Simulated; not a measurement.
Basis sets compared for trans-Ni(OH)2(en)2 (C4H18N4NiO2). Charge 0, multiplicity 3. Geometry PBE-D4/def2-SVP. The program on 2 threads of AMD EPYC 7R13 on a shared host and a share (18 GiB) of an NVIDIA H100 80GB HBM3; times are rough, and most runs start from earlier orbitals.

Cartesian coordinates in Å:
```
C 2.5650 1.0719 -0.9897
C 2.3085 1.8453 0.3064
C -2.6728 -1.0652 0.7416
C -2.1154 -2.0349 -0.3039
N 1.8447 -0.1962 -0.9678
N 0.8745 1.8878 0.5811
N -1.5728 -0.3923 1.4277
N -1.1162 -1.3639 -1.1278
Ni -0.0118 0.0253 0.0340
O 0.9360 -1.2842 1.2992
O -0.9432 1.3001 -1.2780
H 1.3611 -0.7606 2.0070
H -1.7626 1.6207 -0.8518
H 2.0575 -0.8251 -0.1540
H 1.9249 -0.7068 -1.8536
H 3.6682 0.9690 -1.1302
H 2.1819 1.6698 -1.8455
H 2.8158 1.3265 1.1508
H 2.7836 2.8520 0.2158
H 0.2866 2.2053 -0.2360
H 0.6527 2.4322 1.4212
H -0.8287 -1.0444 1.7954
H -1.8999 0.2387 2.1668
H -3.3528 -1.6332 1.4216
H -3.2971 -0.2959 0.2337
H -1.6171 -2.8794 0.2205
H -2.9694 -2.4658 -0.8805
H -1.4417 -0.4935 -1.6173
H -0.6595 -2.0033 -1.7869
```

Single mean-field runs in def2-TZVP are fitted with def2-universal-jkfit.

Binding counts from free atoms (C triplet, N quartet, Ni triplet, O triplet, H doublet) in the same basis, without a counterpoise term.

```
           level  functions  energy (Eh)  HOMO (eV)  LUMO (eV)  binding per atom (eV)  wall time
 PBE-D4/def2-SVP        261   -2039.6562      -2.45      -0.92                   3.93        3 s
PBE0-D4/def2-SVP        261   -2039.7077      -4.75       1.02                   3.83      3.7 s
```

(1) Estimate the rows for PBE-D4/def2-TZVP (with forces), PBE0-D4/def2-TZVP.

Results:

(1) 
```
                         level  functions  energy (Eh)  HOMO (eV)  LUMO (eV)  binding per atom (eV)  wall time
PBE-D4/def2-TZVP (with forces)        463   -2040.4816      -2.99      -1.52                   3.86      4.7 s
             PBE0-D4/def2-TZVP        463   -2040.5127      -5.17       0.56                   3.77      3.9 s
```
